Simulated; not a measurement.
Problem. Excited configurations of Po82+: one electron is placed in a higher orbital outside 1s1. The ground configuration is [He]. Calculated with a radial shooting solver on a logarithmic mesh with Libxc functionals: scalar-relativistic Kohn-Sham, PBE, spin-polarised, spherical densities, finite nucleus; open shells are filled with parallel spins first (spin-orbit coupling, left out, can overturn this in heavy ions); Fermi nuclear charge, rms radius 5.5628 fm. Excitation = E - E(ground); binding = E(ion) - E, where the ion is the core of charge +83; n* = 83/sqrt(2 binding) in atomic units. These energies are relativistic, and a one-electron ion of charge +83 with no core already has n* below n in this formula (scalar-relativistic equation, point nucleus: 4s 3.832, 4p 3.911, 7p 6.896, 7d 6.946, 7f 6.967). The quantum defect is therefore taken as that value minus n*, so that it holds no relativistic shift of the bare ion.

outer orbital  excitation (eV)  binding (eV)     n*  quantum defect  eigenvalue (eV)  <r> (bohr)
4s                       99064        6425.4  3.819           0.012          -6392.8      0.2632
4p                       99340        6149.7  3.904           0.007          -6117.0      0.2630
7d                      103541        1948.6  6.935           0.010          -1939.2      0.8334
7f                      103554        1935.4  6.959           0.008          -1925.6      0.8031

Estimate the row for 7p.

Solution. excitation (eV) 103511; binding (eV) 1978.6; n* 6.883; quantum defect 0.013; eigenvalue (eV) -1969.4; <r> (bohr) 0.8443. The Delta-SCF ionisation energy is 105490 eV (NIST Atomic Spectra Database: 105064.3 eV, theoretical). Self-interaction in the functional shifts the binding energies and quantum defects, so they are the method's values and not measured ones.

Timing: 7 timed runs behind this took 0.05 to 0.06 s of wall time each (median 0.06 s), on one thread (processor not recorded).
